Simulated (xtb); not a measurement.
xtb input (GFN-FF):

```bash
xtb mol.xyz --gfnff --opt tight --chrg 0 --uhf 0
```
mol.xyz:
```
8

B      0.52031654     0.04190274    -0.10572934
F      0.61068274    -1.27556677    -0.29443230
F      1.62455573     0.76129983    -0.24919047
O     -0.62519190     0.65580127     0.21811235
C     -1.86169716    -0.03779684     0.39266633
H     -2.22241848     0.15458989     1.40236818
H     -2.58033166     0.35559362    -0.32539917
H     -1.74426047    -1.11092371     0.24338601
```

Output:

```
           -------------------------------------------------
          |                Calculation Setup                |
           -------------------------------------------------

          ==================== Thresholds ====================
          CN  :   150.00000
          rep :   500.00000
          disp:  2500.00000
          HB1 :   250.00000
          HB2 :   450.00000

          Pauling EN used:
          Z : 1  EN :  2.20
          Z : 5  EN :  2.04
          Z : 6  EN :  2.55
          Z : 8  EN :  3.44
          Z : 9  EN :  3.98
          electric field strengths (au): 0.000

           -------------------------------------------------
          |           Force Field Initialization            |
           -------------------------------------------------

          distances ...
          ----------------------------------------
          generating topology and atomic info file ...
          pair mat ...
          computing topology distances matrix with Floyd-Warshall algo ...
          making topology EEQ charges ...
          #fragments for EEQ constrain: 1
          ----------------------------------------
          generating topology and atomic info file ...
          pair mat ...
          computing topology distances matrix with Floyd-Warshall algo ...
          making topology EEQ charges ...
          #fragments for EEQ constrain: 1
          rings ...
          # BATM   22
          # H in HB   3
          doing iterative Hueckel for 1 subsystem(s) ...

  atom   neighbors  erfCN metchar sp-hybrid imet pi  qest     coordinates
    1  B       3    2.80   0.01         2    0    1   0.431    0.983256    0.079185   -0.199799
    2  F       1    0.98   0.00         0    0    1  -0.240    1.154023   -2.410472   -0.556396
    3  F       1    0.98   0.00         0    0    1  -0.240    3.069965    1.438648   -0.470902
    4  O       2    1.92   0.00         3    0    1  -0.312   -1.181441    1.239285    0.412173
    5  C       4    3.49   0.00         3    0    0   0.032   -3.518098   -0.071426    0.742032
    6  H       1    0.97   0.00         0    0    0   0.110   -4.199762    0.292133    2.650092
    7  H       1    0.97   0.00         0    0    0   0.110   -4.876120    0.671975   -0.614915
    8  H       1    0.97   0.00         0    0    0   0.110   -3.296175   -2.099342    0.459933

          #atoms :   8
          #bonds :   7
          #angl  :   10
          #tors  :   6
          #nmol  :   1
          #optfrag :   1
           -------------------------------------------------
          |                   G F N - F F                   |
          |          A general generic force-field          |
[...]
 hessian update                 ...        0 min,  0.000 sec (  0.996%)
 rational function              ...        0 min,  0.000 sec ( 28.375%)

================
 final structure:
================
8
 xtb: 6.7.1
B            0.47319754293532        0.07094826609891       -0.09252840696754
F            0.41844012249953       -1.27193474023150       -0.25990999762067
F            1.65292415120150        0.72772237053719       -0.25831667345980
O           -0.65997333609989        0.71738847381983        0.23732373460452
C           -1.81845643400481       -0.03471851776728        0.38493922782243
H           -2.19993030868329        0.11456193160768        1.39782738040827
H           -2.55185287940728        0.31327635527711       -0.34636985573321
H           -1.59269351844109       -1.09234410934194        0.21881618094600

 Bond Distances (Angstroems)
 ---------------------------
B1-F2=1.3544         B1-F3=1.3604         B1-O4=1.3456         F2-B1=1.3544         F3-B1=1.3604         O4-B1=1.3456
O4-C5=1.3891         C5-O4=1.3891         C5-H6=1.0926         C5-H7=1.0926         C5-H8=1.0941         H6-C5=1.0926
H7-C5=1.0926         H8-C5=1.0941
 C  H  Rav=1.0931 sigma=0.0007  Rmin=1.0926  Rmax=1.0941     3
 O  B  Rav=1.3456 sigma=0.0000  Rmin=1.3456  Rmax=1.3456     1
 O  C  Rav=1.3891 sigma=0.0000  Rmin=1.3891  Rmax=1.3891     1
 F  B  Rav=1.3574 sigma=0.0030  Rmin=1.3544  Rmax=1.3604     2

 selected bond angles (degree)
 --------------------
F3-B1-F2=119.91                O4-B1-F2=118.20                O4-B1-F3=121.89                C5-O4-B1=117.92
H6-C5-O4=108.40                H7-C5-O4=108.44                H7-C5-H6=110.04                H8-C5-O4=109.58
H8-C5-H6=110.17                H8-C5-H7=110.17

 selected dihedral angles (degree)
 ---------------------------------
C5-O4-B1-F2=359.95            C5-O4-B1-F3=179.96            H6-C5-O4-B1=121.58            H7-C5-O4-B1=241.02
H8-C5-O4-B1=  1.31
           -------------------------------------------------
          |                Final Singlepoint                |
           -------------------------------------------------
         :::::::::::::::::::::::::::::::::::::::::::::::::::::
         ::                     SUMMARY                     ::
         :::::::::::::::::::::::::::::::::::::::::::::::::::::
         :: total energy              -0.948240734714 Eh    ::
         :: gradient norm              0.000248882798 Eh/a0 ::
         ::.................................................::
         :: bond energy               -0.903809556250 Eh    ::
         :: angle energy               0.002578756918 Eh    ::
         :: torsion energy             0.000666558354 Eh    ::
         :: repulsion energy           0.048716612773 Eh    ::
         :: electrostat energy        -0.093134860618 Eh    ::
         :: dispersion energy         -0.002130523214 Eh    ::
         :: HB energy                  0.000000000000 Eh    ::
         :: XB energy                  0.000000000000 Eh    ::
         :: bonded atm energy         -0.001127722678 Eh    ::
         :: external energy            0.000000000000 Eh    ::
         :: add. restraining           0.000000000000 Eh    ::
         :: total charge               0.000000000000 e     ::
         :::::::::::::::::::::::::::::::::::::::::::::::::::::

           -------------------------------------------------
          |                Property Printout                |
           -------------------------------------------------

molecular dipole:
                 x           y           z       tot (Debye)
 q only:       -1.709      -0.188       0.342       4.456
           -------------------------------------------------
          |                Geometry Summary                 |
           -------------------------------------------------

      molecular mass/u    :       79.8417974
   center of mass at/Å    :        0.0710571       0.0102561      -0.0143409
  moments of inertia/u·Å² :        0.5239230E+02   0.1250115E+03   0.1741728E+03
rotational constants/cm⁻¹ :        0.3217578E+00   0.1348486E+00   0.9678683E-01

 * 7 selected distances

     #   Z          #   Z                                           value/Å
     1   5 B        2   9 F                                       1.3543818
     1   5 B        3   9 F                                       1.3603651
     1   5 B        4   8 O                                       1.3456463
     4   8 O        5   6 C                                       1.3890784 (max)
     5   6 C        6   1 H                                       1.0925885 (min)
     5   6 C        7   1 H                                       1.0926042
     5   6 C        8   1 H                                       1.0941380

 * 4 distinct bonds (by element types)

   Z      Z             #   av. dist./Å        max./Å        min./Å
Note: The following floating-point exceptions are signalling: IEEE_UNDERFLOW_FLAG IEEE_DENORMAL
normal termination of xtb
   1 H    6 C           3     1.0931102     1.0941380     1.0925885
   5 B    8 O           1     1.3456463     1.3456463     1.3456463
   6 C    8 O           1     1.3890784     1.3890784     1.3890784
   5 B    9 F           2     1.3573735     1.3603651     1.3543818

optimized geometry written to: xtbopt.xyz

           -------------------------------------------------
          | TOTAL ENERGY               -0.948240734714 Eh   |
          | GRADIENT NORM               0.000248882798 Eh/α |
           -------------------------------------------------
########################################################################
[WARNING] Runtime exception occurred
-1- gfnff_setup: Could not read topology file.
########################################################################

------------------------------------------------------------------------
------------------------------------------------------------------------
 total:
 SCF:
 ANC optimizer:
```
